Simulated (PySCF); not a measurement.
Choosing a molecule for a target property.

Each SMILES stands for a single optimised conformer of the isolated species, non-relativistic unless stated. Electronic properties by PySCF.

The conformers computed, where there is a choice (atom-mapped SMILES and torsion angles):
- `[Cl:1][Si@:2]1([CH:3]2[CH2:4][CH2:5]2)[SiH2:6][CH2:7][S:8]1`: Cl1–Si2–C3–C4 179°
- `[CH3:1][CH2:2][CH2:3][CH2:4][C:5]#[N:6]`: C1–C2–C3–C4 -178°, C2–C3–C4–C5 65°
- `[F:1][C@@H:2]1[SiH2:3][CH:4]=[C:5]1[CH2:6][CH2:7][SiH3:8]`: C4–C5–C6–C7 121°, C5–C6–C7–Si8 -59°
- `[CH2:1]=[C:2]1[CH2:3][C@@H:4]1[NH:5][CH3:6]`: C3–C4–N5–C6 92°
- `[CH3:1][Si:2]([CH3:3])([CH3:4])[O:5][c:6]1[cH:7][cH:8][o:9][cH:10]1`: C1–Si2–O5–C6 180°, Si2–O5–C6–C7 0°

(1) Wanted: HOMO energy below -7.4 eV (PBE0/pcSseg-1) and dipole moment above 1.5 D (PBE0/pcSseg-1), at GFN2-xTB geometries. Which candidate meets both?
A. `C=C1C[C@@H]1NC`
B. `C[Si](C)(C)Oc1ccoc1`
C. `Cl[Si@]1(C2CC2)[SiH2]CS1`
D. `CCCCC#N`
E. `F[C@@H]1[SiH2]C=C1CC[SiH3]`

(2) Wanted: HOMO–LUMO gap below 6.2 eV (PBE0/pcSseg-1) and smallest rotational constant below 1.3 GHz (GFN2-xTB), at GFN2-xTB geometries. Which candidate meets both?
A. `Cl[Si@]1(C2CC2)[SiH2]CS1`
B. `CCCCC#N`
C. `Cc1ccccc1C#N`
D. `C[Si](C)(C)OC1=COC=C1`
E. `C=C1C[C@@H]1NC`

## Answers

(1) D. Computed values:
| species | HOMO energy | dipole moment |
| --- | --- | --- |
| CCCCC#N | -9.18 eV | 3.98 D |
| F[C@@H]1[SiH2]C=C1CC[SiH3] | -7.67 eV | 1.31 D |
| Cl[Si@]1(C2CC2)[SiH2]CS1 | -7.05 eV | 2.66 D |
| C=C1C[C@@H]1NC | -6.50 eV | 1.06 D |
| C[Si](C)(C)Oc1ccoc1 | -6.18 eV | 1.77 D |

(2) C. Computed values:
| species | HOMO–LUMO gap | smallest rotational constant |
| --- | --- | --- |
| Cc1ccccc1C#N | 6.11 eV | 1.010 GHz |
| Cl[Si@]1(C2CC2)[SiH2]CS1 | 6.31 eV | 0.712 GHz |
| C[Si](C)(C)OC1=COC=C1 | 6.59 eV | 0.601 GHz |
| C=C1C[C@@H]1NC | 6.70 eV | 1.884 GHz |
| CCCCC#N | 9.89 eV | 1.592 GHz |

Timing: 6 timed runs behind this (PBE0/pcSseg-1 NMR shielding; inputs of 15 to 22 atoms) took 13 s to 3.7 min of wall time each (median 39 s), on one thread of Arm Neoverse N1 or Intel Xeon at 2.5 GHz (where recorded). Some hosts were shared, so the times are rough.
